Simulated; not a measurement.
A set of 12 reactions (group exchange), with CCSD(T)/CBS values in kJ/mol:

```tsv
reaction	ΔE
`[SiH3][SiH2][GeH3]` + `O[SiH2]O` → `O[SiH](O)[SiH2][SiH3]` + GeH₄	27.3
`CO[SiH2]BO` + `F[SiH3]` → `OB[SiH2][SiH2]F` + CH₃OH	89.2
`[F][AlH][CH2][SiH2]S` + `C/N=C\F` → `C/N=C\[SiH2]S` + `F[CH2][AlH][F]`	155.0
`BB(Cl)OC` + `CON` → `BN` + `COB(Cl)OC`	-513.7
`COCC(=N)O` + `CC` → `CCCOC` + `N=CO`	17.5
`[CH3][SnH2][AlH2]` + `[AlH2][CH2][GeH3]` → `[AlH2][CH]([AlH2])[GeH3]` + `[CH3][SnH3]`	5.6
`[CH3][Sb]([OH])[GaH2]` + `C1=NC1` → `[GaH2][C]1=NC1` + `[CH3][SbH][OH]`	29.0
`CB[BH][InH][NH2]` + `C#CF` → `CBBF` + `C#[C][InH][NH2]`	-284.2
`C#CCC#N` + `OC(F)[SiH3]` → `N#CC(O)(F)[SiH3]` + `C#CC`	-2.1
`BOBF` + `[AlH2][SiH3]` → `BOB[SiH2][AlH2]` + H–F	165.6
`[SiH3][NH][GaH][SiH3]` + `NCCN` → `N[CH2][GaH][SiH3]` + `NCN[SiH3]`	120.5
`CC1=C[CH]1[SnH3]` + `C#CC` → `CC#[C][SnH3]` + `CC1=CC1`	-40.4
```

Isolated molecules relaxed with PBE0-D4/def2-TZVP; ΔE leaves out vibrations. CCSD(T)/CBS is the MP2 limit (def2-TZVPP, def2-QZVPP) plus CCSD(T) − MP2 in def2-TZVPP, frozen cores. This one scheme is used for every species. Double bonds are as drawn, so ΔE can hold a change between cis and trans. DFT in def2-TZVPP. B3LYP here is the variant with VWN-RPA as its local correlation; programs differ in this. Elements past krypton have def2 core potentials. For Ga, Ge, In, Sb, Sn outer-core shells are correlated without core-valence functions, which leaves a few kJ/mol of doubt a bond. Scalar relativity is left out up to krypton. Each species was taken in one conformer, which may not be the lowest. Close contacts that the SMILES don't draw, and that count in the energies: S···Al 2.56 Å in `[F][AlH][CH2][SiH2]S`.

Problem. Give the mean, mean absolute and largest difference (level minus CCSD(T)/CBS, kJ/mol) for: r2SCAN-D4, PBE0-D4, ωB97X-V, ωB97M-V, PBE, B3LYP, HF/def2-TZVPP, MP2/def2-TZVPP, CCSD/def2-TZVPP, CCSD(T)/def2-TZVPP, HF/def2-QZVPP, SCS-MP2/def2-QZVPP, HF/CBS(def2), MP2/CBS(def2). (An estimate is asked.)

Solution. The program gave:
| level | mean | mean absolute | largest |
| --- | --- | --- | --- |
| r2SCAN-D4 | 1.5 | 6.5 | 23.8 |
| PBE0-D4 | 1.1 | 9.5 | 28.9 |
| ωB97X-V | 0.7 | 5.1 | 13.0 |
| ωB97M-V | 0.6 | 4.1 | 9.7 |
| PBE | 1.7 | 12.7 | 41.7 |
| B3LYP | 1.4 | 5.8 | 13.8 |
| HF/def2-TZVPP | 0.5 | 13.6 | 44.7 |
| MP2/def2-TZVPP | -0.7 | 6.7 | -16.8 |
| CCSD/def2-TZVPP | -0.4 | 3.4 | 12.2 |
| CCSD(T)/def2-TZVPP | -0.7 | 2.9 | -6.8 |
| HF/def2-QZVPP | 0.3 | 14.0 | 45.0 |
| SCS-MP2/def2-QZVPP | -0.3 | 5.7 | 14.4 |
| HF/CBS(def2) | 0.3 | 14.1 | 45.1 |
| MP2/CBS(def2) | 0.0 | 4.8 | -18.5 |

The largest T1 diagnostic in the set is 0.017, for `BOB[SiH2][AlH2]` (customary mark 0.02).

CCSD(T)/CBS is a level of theory with its own doubt, and the functionals carry their triple-zeta basis error, so these figures describe this set and don't rank the functionals.

Wall times of runs on species here (2 to 15 atoms): PBE0-D4/def2-TZVPP single point (47 runs), 0.15 to 6.5 s each on 2 to 4 threads, plus one NVIDIA H100 GPU for one of the runs; B97M-V/def2-TZVPP single point (36 runs), 0.45 to 15 s each on 2 to 4 threads; wB97M-V/def2-TZVPP single point (47 runs), 0.55 to 19 s each on 2 to 4 threads, plus one NVIDIA H100 GPU for one of the runs; CCSD(T)/def2-QZVPP single point (10 runs), 0.75 s to 9.2 min each on 2 threads, plus one NVIDIA H100 GPU for 3 of the runs; PBE0-D4/def2-TZVP relaxation (47 runs), 0.76 s to 3.1 min each on 2 to 4 threads, plus one NVIDIA H100 GPU for one of the runs; CCSD(T)/def2-TZVPP single point (47 runs), 0.25 s to 14 min each on 2 to 4 threads, plus one NVIDIA H100 GPU for 2 of the runs. They ran on various AMD EPYC, Arm Neoverse and Intel Xeon processors (where recorded). Some hosts and some GPUs were shared with other jobs. The program was a development build.
